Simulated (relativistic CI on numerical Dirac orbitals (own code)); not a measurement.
One change at a time: Th36+

Base calculation: Dirac-Coulomb-Breit CI, orbitals from a KLI potential per configuration, model QED (radiative potential, 1s self-energy scaled to tabulated hydrogen-like ionisation energies), unscaled Slater integrals.

Configuration list (outside the closed core [Ar] 3d10 4p6 4d10): 4s²4f⁸, 4s²4f⁷5s, 4s²4f⁶5s², 4s4f⁹, 4f¹⁰, 4f⁹5s. Levels of other configurations are missing.

Variants: (1) QED terms removed; (2) Breit term removed. Shifts of the energy above 4s²4f⁸ ⁷F6, in cm⁻¹, for the lowest level and the first level of each name with at least 55 % of one term (blank where a level changes its place among those of its configuration and J or its character, or is not in the variant):

| Level | Base | Δ(1) | Δ(2) |
| --- | --- | --- | --- |
| 4s²4f⁸ ⁷F6 | 0.0 | 0.0 | 0.0 |
| 4s²4f⁸ ⁷F5 | 53734.2 | -283.5 | +2092.6 |
| 4s²4f⁸ ³O12 | 202487.0 | -498.2 | +14622.1 |
| 4s²4f⁸ ³M10 | 223775.4 | -499.7 | +11040.1 |

At this charge energies of transitions that change n are usually good to better than 1 %, and those within a shell (Δn = 0) to a few per cent. Terms inside the open d or f shell come out 10 to 20 % too wide with unscaled integrals.

Ionisation energy from the two ground configurations alone: base 1530.89 eV. The NIST ASD value (theoretical) is 1530 eV.

LS names give the leading component of a level, which can be under half, so a name can repeat, a term be missing and a line seem to break the LS rules.

Run times: 3 timed runs behind this needed 1.1 to 1.4 s of wall time each, on one thread (processor not recorded).
